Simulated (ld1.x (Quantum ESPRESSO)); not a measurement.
**bismuth: PAW pseudisation with LDA (PZ), fully relativistic reference atom.**

* Element: bismuth
* Generator: ld1.x (Quantum ESPRESSO) 7.5
* Type: PAW
* Functional: LDA (PZ)
* Relativity: fully relativistic
* Frozen core: [Xe] 4f14
* Valence charge: 15
* Reference configuration: 5d10 6s2 6p2.5 (charge +0.5)
* Partial waves: 6s (bound): rcut 1.55, rcutus 1.90 bohr; 6s channel at -0.15 Ry: rcut 1.55, rcutus 1.90 bohr; 6p (bound): rcut 1.85, rcutus 2.40 bohr; 6p channel at 0.15 Ry: rcut 1.85, rcutus 2.40 bohr; 5d (bound): rcut 0.90, rcutus 1.15 bohr; 5d channel at 1.5 Ry: rcut 0.90, rcutus 1.15 bohr
* Local potential: all-electron potential smoothed inside 0.90 bohr (lloc = -1)
* Core correction: Bessel-smoothed model core, default radius (core density twice the valence density)
* Augmentation charge: PSQ, inside the norm-conserving radii

Open shells are filled in proportion to 2j + 1 (rel_dist='average').

All-electron outer shells of the reference configuration (LDA (PZ), scalar-relativistic, ld1.x):

```
shell  level (eV)  outermost node (bohr)  outermost maximum (bohr)
   4f     -156.87                      –                      0.34
   5p      -99.87                   0.48                      0.86
   5d      -31.08                   0.51                      1.03
   6s      -18.46                   0.98                      1.86
   6p       -8.11                   1.14                      2.41
```

What the tests gave:

| Item | Value |
| --- | --- |
| Largest excitation error | -48 meV (all-electron minus pseudo) for 5d9 6s2 6p4, out of 7 test configurations |
| Density cutoff estimated by the generator | 486 Ry |

The ghost test of this file was not conclusive.

Generation and tests took about 2.9 s on one core of a shared server CPU.
